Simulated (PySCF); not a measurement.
Compound: Ga(OMe)3, C3H9GaO3.
Cartesian coordinates in Å at the PBE0-D3(BJ)/def2-SVP level; atoms count from 1:
```
atom  x, y, z in Å
Ga1    0.000   -0.009    0.009
O2     1.422    0.406   -0.956
C3     2.597   -0.358   -0.996
H4     2.575   -1.235   -0.324
H5     3.463    0.264   -0.707
H6     2.779   -0.726   -2.022
O7    -1.432    1.025   -0.049
C8    -1.532    2.178   -0.841
H9    -0.626    2.381   -1.440
H10   -1.719    3.062   -0.205
H11   -2.383    2.087   -1.539
O12    0.011   -1.447    1.039
C13   -1.072   -1.825    1.847
H14   -0.732   -1.968    2.888
H15   -1.494   -2.786    1.502
H16   -1.891   -1.084    1.860
```

Level of theory: TDDFT PBE0/def2-SVPD, vertical, gas phase, core orbitals frozen in the response in PySCF 2.14.0, density-fitted response routines. Relativistic effects, spin–orbit coupling among them, are left out although an element past zinc is present.

Ground-to-excited transition dipoles (e·a0, same axes as the geometry; the sign carries no meaning), for the states with f of 0.002 or more among the lowest 14:

```json
{"state": "S3", "E (hartree)": "0.2248", "μx": "0.345", "μy": "-0.154", "μz": "-0.049"}
{"state": "S4", "E (hartree)": "0.2249", "μx": "0.089", "μy": "0.280", "μz": "-0.250"}
{"state": "S5", "E (hartree)": "0.2351", "μx": "-0.187", "μy": "-0.258", "μz": "-0.371"}
{"state": "S7", "E (hartree)": "0.2603", "μx": "-0.494", "μy": "0.656", "μz": "-0.232"}
{"state": "S8", "E (hartree)": "0.2604", "μx": "-0.609", "μy": "-0.310", "μz": "0.521"}
{"state": "S10", "E (hartree)": "0.2616", "μx": "0.202", "μy": "-0.069", "μz": "-0.045"}
{"state": "S14", "E (hartree)": "0.2883", "μx": "0.220", "μy": "0.314", "μz": "0.432"}
```

(1) What oscillator strength does each state have?

(2) What angle do the transition dipoles of S5 and S14 make?

(3) How is the summed strength of these states shared among x, y and z?

(4) What peak molar absorption coefficient would the strongest computed level give as a lone Gaussian band 0.3 eV wide at half height?

Answers

(1) f = (2/3) ΔE |μ|² with ΔE in hartree (27.2114 eV).

| state | \|μ\|² (au) | \|μ\| (D) | f |
| --- | --- | --- | --- |
| S3 | 0.145 | 0.97 | 0.022 |
| S4 | 0.149 | 0.98 | 0.022 |
| S5 | 0.239 | 1.24 | 0.037 |
| S7 | 0.727 | 2.17 | 0.126 |
| S8 | 0.738 | 2.18 | 0.128 |
| S10 | 0.048 | 0.55 | 0.008 |
| S14 | 0.334 | 1.47 | 0.064 |

(2) |cos θ| = |μa·μb| / (|μa| |μb|) = 1.00, so θ ≈ 1° (taken between 0 and 90°, since the signs are arbitrary).

(3) (2/3) Σ ΔE μα² gives 0.148 for x, 0.137 for y and 0.124 for z, 0.409 in all.

(4) ε(max) = 2.175×10⁸ f / FWHM, with the width in cm⁻¹. S7/S8 (f summed): 2.175×10⁸ × 0.2544 / 2420 ≈ 23000 L mol⁻¹ cm⁻¹.

S3/S4 and S7/S8 coincide within about 0.01 eV; within a degenerate level the directions of the single components are arbitrary.

One conformer stands for the species.

Run time: the TDDFT PBE0/def2-SVPD run behind this (16 atoms in its input) took 2.1 min (wall time) on one thread of Arm Neoverse N1, with a peak memory of 0.99 GiB. The host was shared with other jobs.
